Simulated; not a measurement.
All values below come from an electronic-structure code with frozen-core CCSD(T)/cc-pVTZ // B3LYP-D3(BJ)/def2-TZVP.

Input:
```yaml
crystal:
  periodic: [false, false, false]
  atoms:
    - { symbol: Cl, position_ang: [1.698698, 1.002274, 0.045718] }
    - { symbol: Si, position_ang: [-0.002424, -0.144764, 0.000658] }
    - { symbol: Cl, position_ang: [-1.664206, 1.058113, -0.055091] }
    - { symbol: H, position_ang: [-0.052619, -0.951631, 1.22822] }
    - { symbol: H, position_ang: [0.020551, -0.963992, -1.219506] }
basis:
  gaussian: { orbitals: cc-pVTZ }
correlation:
  method: ccsd_t
```

Output:

```
WARN dft: RAYON_NUM_THREADS=2 ignored (pool sized by the plan → 2); use --threads N
Functional definition: HF
760 factors; integrals over basis functions are off by at most 6.9e-4 eV
mean field evaluation 1: about -32904.2431 eV, gradient 1.7e1 eV
mean field evaluation 2: about -32904.4446 eV, gradient 1.7e1 eV
mean field evaluation 4: about -32905.5017 eV, gradient 1.8e0 eV
mean field evaluation 8: about -32905.5236 eV, gradient 8.0e-2 eV
mean field evaluation 16: about -32905.0613 eV, gradient 7.3e0 eV
mean field -32905.52368525 eV, -1209.2556912680 hartree, gradient 2.8e-6 eV, S^2 0.000000; 0 other end points of the search recorded, 0 dependent functions left out
15 core orbitals not correlated
reference -32905.52368525 eV, -1209.2556912680 hartree; 10, 10 occupied and 105, 105 virtual orbitals, 760 factors
second order -13.52640029 eV of doubles, -0.00000000 eV of singles
cycle   1  -14.38552780 eV  change   -8.6e-1 eV  update   7.0e-2
cycle   2  -14.70948062 eV  change   -3.2e-1 eV  update   2.0e-2
cycle   3  -14.75153914 eV  change   -4.2e-2 eV  update   8.0e-3
cycle   4  -14.74604516 eV  change    5.5e-3 eV  update   1.9e-3
cycle   5  -14.74552899 eV  change    5.2e-4 eV  update   6.0e-4
cycle   6  -14.74548337 eV  change    4.6e-5 eV  update   1.7e-4
cycle   7  -14.74546207 eV  change    2.1e-5 eV  update   5.2e-5
cycle   8  -14.74547486 eV  change   -1.3e-5 eV  update   1.6e-5
perturbative correction -0.58183975 eV, -0.0213822164 hartree
Total energy: -32920.85099986 eV, -1209.8189596905 hartree
```

Cost: around 8 core-seconds (rough).
